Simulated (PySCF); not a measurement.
Question: Write Cartesian coordinates for AuCl3(NCMe) (`CC#[N]->[Au]([Cl])([Cl])[Cl]`) as optimised with PBE0-D3(BJ)/def2-SVP. (Singlet state.)

Answer: 
```xyz
10
C2H3AuCl3N angstrom
Au     0.006    2.256   -0.024
Cl     2.318    2.231    0.037
Cl    -0.016    4.508   -0.026
Cl    -2.305    2.191   -0.095
N      0.021    0.227   -0.014
C      0.023   -0.922    0.003
C      0.020   -2.366    0.027
H     -0.084   -2.751   -0.998
H     -0.822   -2.722    0.636
H      0.964   -2.729    0.458
```

Any rigid rotation of these coordinates is as good. Atoms count from 1 in this order. The 7 heavy atoms lie in one plane (0.009 Å rms). The 3 Au–Cl bonds span 2.252 Å (Au1–Cl3) to 2.313 Å (Au1–Cl4), a spread of 0.061 Å. Au1 (gold bonded to 3 Cl and N) is square planar (angles from 88.8° to 179.7°).

Bonds between heavy atoms (Å): Au1–Cl2 2.313, Au1–Cl3 2.252, Au1–Cl4 2.313, Au1–N5 2.029, N5–C6 1.149, C6–C7 1.444.

Method used: PBE0-D3(BJ)/def2-SVP geometry optimisation, gas phase, def2 core potentials past Kr in PySCF.

Point group: near Cs, missed by 0.22 Å at most; the miss may be what the optimiser left on a soft mode. No PBE0-D3(BJ)/def2-SVP frequencies stand behind this structure, so it isn't proved a minimum.

Time: 2.1 min; peak memory 0.57 GiB. Hardware: an Arm Neoverse V2 with one thread, shared host with 96 logical CPUs at a one-minute load of 58. This is the geometry optimisation.
